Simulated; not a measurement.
Reactions of CH$_{3}$BFNO, SMILES `FB1NCO1`.

Calculated with an electronic-structure code (gas phase, PBE0-D4/def2-TZVP geometries, no zero-point term in ΔE). CBS: MP2 limit from def2 TZ/QZ plus the TZ coupled-cluster correction, frozen cores. This one scheme is used for every species, atoms too. Functionals use def2-TZVPP. Open shells (•) are unrestricted, without spin–orbit coupling. Spin–orbit coupling would lower the free atoms: a little for B, C, F, O. Each species was taken in one conformer, which may not be the lowest.

| reaction | LDA (SPW92) (eV) | CCSD(T)/CBS(def2) (eV) |
| --- | --- | --- |
| `FB1NCO1` → B• + C• + F• + 3 H• + N• + O• | 42.34 | 35.89 |
| `FB1NCO1` + HCl → `ClB1NCO1` + H–F | 0.53 | 0.50 |
| `FB1NCO1` → `O/C=N/BF` | 0.93 | 0.90 |
| `FB1NCO1` → `OC1(F)BN1` | 3.46 | 3.71 |
| `FB1NCO1` → `C=NB(O)F` | 0.00 | -0.33 |
| `FB1NCO1` → `FC1NBO1` | 1.56 | 1.68 |
| `FB1NCO1` + NH₃ → `NB1NCO1` + H–F | 0.44 | 0.46 |
| `FB1NCO1` + `F[SiH](Cl)Cl` → `ClB1NCO1` + `F[SiH](F)Cl` | 0.04 | -0.02 |
| `FB1NCO1` → `NC1(F)BO1` | 3.11 | 3.26 |
| `FB1NCO1` → `NB1OC1F` | 1.77 | 1.91 |

Largest T1 diagnostic: 0.015, for `NC1(F)BO1`.

Wall times of runs on species here (2 to 10 atoms): PBE0-D4/def2-TZVPP single point (14 runs), 0.15 to 4.2 s each; PBE0-D4/def2-TZVP vibrational analysis (14 runs), 1.2 s to 2.8 min each. They ran on 2 threads of various AMD EPYC, Arm Neoverse and Intel Xeon processors (where recorded). Some hosts were shared, and the program was a development build.
